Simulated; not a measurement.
The americium ion Am4+, configuration [Rn] 5f5.

Method: Dirac Kohn-Sham, LDA (Slater exchange, Perdew-Zunger correlation), spin-unpolarised, spherical densities, finite nucleus; open shells fill j = l - 1/2 first; Fermi nuclear charge, rms radius 5.9048 fm; computed with a radial shooting solver on a logarithmic mesh with Libxc functionals.

Energy parts (hartree):
| part | energy |
|---|---|
| total | -30478.3054 |
| kinetic | 37925.4717 |
| electron-nucleus | -79090.9812 |
| Hartree | 11178.6978 |
| exchange-correlation | -491.4938 |

Orbitals (lengths in bohr, moments of r in powers of bohr; r(90%) holds 90 % of the orbital's charge):
\begin{tabular}{lrrr}
orbital & occ. & eigenvalue (hartree) & r(90%) \\ \hline
1s1/2 & 2 & -4594.789 & 0.0242 \\
2s1/2 & 2 & -870.1390 & 0.0854 \\
2p1/2 & 2 & -841.3511 & 0.0737 \\
2p3/2 & 4 & -676.3711 & 0.0878 \\
3s1/2 & 2 & -223.1079 & 0.207 \\
3p1/2 & 2 & -209.7086 & 0.199 \\
3p3/2 & 4 & -171.3820 & 0.226 \\
3d3/2 & 4 & -149.8993 & 0.201 \\
3d5/2 & 6 & -142.2575 & 0.209 \\
4s1/2 & 2 & -59.05013 & 0.436 \\
4p1/2 & 2 & -52.90291 & 0.437 \\
4p3/2 & 4 & -42.73745 & 0.490 \\
4d3/2 & 4 & -32.88550 & 0.495 \\
4d5/2 & 6 & -31.03474 & 0.510 \\
4f5/2 & 6 & -18.05504 & 0.512 \\
4f7/2 & 8 & -17.55921 & 0.519 \\
5s1/2 & 2 & -14.53178 & 0.884 \\
5p1/2 & 2 & -12.06919 & 0.922 \\
5p3/2 & 4 & -9.54659 & 1.03 \\
5d3/2 & 4 & -5.91269 & 1.17 \\
5d5/2 & 6 & -5.53460 & 1.21 \\
6s1/2 & 2 & -3.37411 & 1.91 \\
6p1/2 & 2 & -2.62276 & 2.12 \\
6p3/2 & 4 & -2.17132 & 2.41 \\
5f5/2 & 5 & -1.65671 & 1.85 \\
5f7/2 & 0 & -1.60609 & 1.89 \\
6d3/2 & 0 & -1.27719 & 3.17 \\
6d5/2 & 0 & -1.23235 & 3.27 \\
7s1/2 & 0 & -1.17299 & 4.03 \\
\end{tabular}

The highest occupied level is 5f5/2 at -45.081 eV. The density falls to 0.001 e/bohr^3 at r = 3.33 bohr. For comparison, the ionisation energy in NIST's Atomic Spectra Database is 50 eV (theoretical). In exact Kohn-Sham theory the highest level is minus the ionisation energy, but local and semilocal functionals leave it too shallow, through self-interaction and a potential that decays too fast; potentials with the right tail come closer.

Beside tabulated values, note that spin-unpolarised runs miss the spin-polarisation part of the exchange energy of open shells.

Run time: the calculation behind this took 0.25 s of wall time on one thread (processor not recorded).
